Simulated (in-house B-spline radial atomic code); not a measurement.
**The francium ion Fr³⁺: [Kr] 4d10 (4f5/2)5 (4f7/2)8 5s2 (5p1/2)1 (5p3/2)4 5d10 6s2 6p6 (with a hole in an inner shell)**

Method: Dirac-Kohn-Sham relativistic LDA, spherical fractional occupations, Fermi nucleus of rms radius 5.6951 fm. Calculated with a radial B-spline atomic code at the basis-set limit.

Z_r = [3n² - l(l+1)]/(2<r>); Z_e = n√(-2ε); the last column is Slater's effective charge. Values are occupation-weighted means over j. An effective charge above Z reflects the relativistic contraction of the inner shells.

| shell | electrons | ε (eV) | <r> (bohr) | Z_r | Z_e | Slater |
| --- | --- | --- | --- | --- | --- | --- |
| 1s | 2 | -100400 | 0.01488 | 100.81 | 85.90 | 86.70 |
| 2s | 2 | -18427 | 0.06177 | 97.14 | 73.60 | 82.85 |
| 2p | 6 | -15849 | 0.05667 | 88.22 | 68.26 | 82.85 |
| 3s | 2 | -4601.1 | 0.1605 | 84.12 | 55.17 | 75.75 |
| 3p | 6 | -3860.2 | 0.1626 | 76.89 | 50.53 | 75.75 |
| 3d | 10 | -3059.1 | 0.1486 | 70.64 | 44.98 | 65.85 |
| 4s | 2 | -1160.2 | 0.3503 | 68.51 | 36.94 | 59.25 |
| 4p | 6 | -912.6 | 0.3727 | 61.71 | 32.76 | 59.25 |
| 4d | 10 | -615.92 | 0.3896 | 53.90 | 26.91 | 47.85 |
| 4f | 13 | -306.99 | 0.392 | 45.92 | 19.00 | 36.80 |
| 5s | 2 | -269.02 | 0.7393 | 50.73 | 22.23 | 30.55 |
| 5p | 5 | -187.11 | 0.8348 | 43.72 | 18.54 | 30.55 |
| 5d | 10 | -99.942 | 0.9843 | 35.05 | 13.55 | 17.85 |
| 6s | 2 | -60.269 | 1.631 | 33.10 | 12.63 | 11.10 |
| 6p | 6 | -41.202 | 1.95 | 27.19 | 10.44 | 11.10 |

The least bound orbital is 6p3/2 at -39.04 eV, and it is also the most diffuse (<r> = 2.015 bohr). The part-filled 4f shell lies below the filled 6p shell in orbital energy.

For the 1s electron the small component carries 11.1 % of the norm, the zero-frequency Breit interaction raises the level by 416.1 eV, self-energy by 277.3 eV, and vacuum polarisation lowers it by 63.78 eV.

Time and hardware: the calculation behind this took 1.1 s of wall time on one thread (processor not recorded).
